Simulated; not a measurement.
Dispersion coefficients C6 (hartree bohr^6) between ground-configuration atoms and ions, from the Casimir-Polder integral (3/pi) of alpha_A(iw) alpha_B(iw). All-electron calculation, non-relativistic Kohn-Sham, LB94 model potential, spin-polarised, spherical densities, point nucleus; open shells are filled with parallel spins first (spin-orbit coupling, left out, can overturn this in heavy ions). Program: a radial shooting solver on a logarithmic mesh with Libxc functionals. Response by self-consistent Sternheimer equations with the Hartree and adiabatic LDA kernel.

\begin{tabular}{lrrrrrrrr}
C6 & Zn & Si & I+ & Te+ & Cl & C & Zn+ & F \\ \hline
Zn & 193.6 &  &  &  &  &  &  &  \\
Si & 248.8 & 321.8 &  &  &  &  &  &  \\
I+ & 175.9 & 222.4 & 173.6 &  &  &  &  &  \\
Te+ & 187.2 & 237.5 & 181.9 & 191.2 &  &  &  &  \\
Cl & 129.6 & 164.3 & 127.8 & 134.0 & 94.26 &  &  &  \\
C & 93.00 & 118.7 & 88.84 & 93.68 & 65.58 & 46.18 &  &  \\
Zn+ & 102.4 & 130.3 & 96.48 & 102.0 & 70.91 & 50.13 & 55.22 &  \\
F & 36.90 & 45.55 & 38.77 & 40.12 & 28.39 & 19.23 & 20.99 & 9.252 \\
\end{tabular}

Static polarisabilities (bohr^3): Zn ([Ar] 3d10 4s2) 29.96, Si ([Ne] 3s2 3p2) 39.91, I+ ([Kr] 4d10 5s2 5p4) 20.22, Te+ ([Kr] 4d10 5s2 5p3) 22.63, Cl ([Ne] 3s2 3p5) 14.92, C ([He] 2s2 2p2) 11.92, Zn+ ([Ar] 3d10 4s1) 14.34, F ([He] 2s2 2p5) 3.541. The combination rule 2 Ca Cb / ((alpha_b/alpha_a) Ca + (alpha_a/alpha_b) Cb) gives 93.75 for C-Te+, against 93.68 from the integral.

Timing: 8 timed runs behind this took 0.5 to 2.8 s of wall time each (median 1.3 s), on one thread (processor not recorded).
